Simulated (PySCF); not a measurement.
# ²⁹Si shieldings along a series

GIAO PBE0/pcSseg-1 on GFN2-xTB geometries (PySCF, gas phase, non-relativistic):

| SMILES | Hirshfeld charge (e) of Si | σ(Si) (ppm) |
| --- | --- | --- |
| C[C@@H](C[SiH](F)F)C(F)F | 0.497 | 355.1 |
| CC(=O)[C@@H](C)C[SiH](F)F | 0.458 | 374.5 |
| CCO[C@@H](C)C[SiH](F)F | 0.481 | 365.3 |
| C[C@@H](C[SiH](F)F)C(F)(F)F | 0.501 | 355.8 |
| CC(=S)[C@@H](C)C[SiH](F)F | 0.512 | 351.5 |
| C[C@@H](C[SiH](F)F)C(Cl)Cl | 0.522 | 352.0 |
| C=C(C)[C@@H](C)C[SiH](F)F | 0.503 | 353.2 |
| C#C[C@@H](C)C[SiH](F)F | 0.518 | 352.5 |
| CC[C@@H](C)C[SiH](F)F | 0.512 | 350.7 |
| C[C@@H](CN)C[SiH](F)F | 0.432 | 397.0 |
| CC(C)[C@H](C)C[SiH](F)F | 0.513 | 349.9 |

**Question.** Fit σ(Si) as a line in the Hirshfeld charge of Si. How well does it hold?

**Answer.** σ = 607.8 − 500.6 x, with x in e; correlation -0.97, rms deviation 3.3 ppm, largest 5.6 ppm at `C[C@@H](C[SiH](F)F)C(Cl)Cl`. A charge says how many electrons sit at the atom, not how easily they circulate, so such a line holds only within like compounds.

**Question.** A further member, `C[C@H](CF)C[SiH](F)F`, has x = 0.498. What does the line predict, and what does the calculation give?

**Answer.** The line gives 358.5 ppm; the calculation 355.4 ppm, a difference of -3.1 ppm, within the usual scatter of the fit.

Time and hardware: 12 timed runs behind this (PBE0/pcSseg-1 NMR shielding; inputs of 16 to 23 atoms) took 48 to 97 s of wall time each (median 62 s), on one thread of various Arm Neoverse and Intel Xeon processors. The hosts were shared with other jobs, which can slow a run.
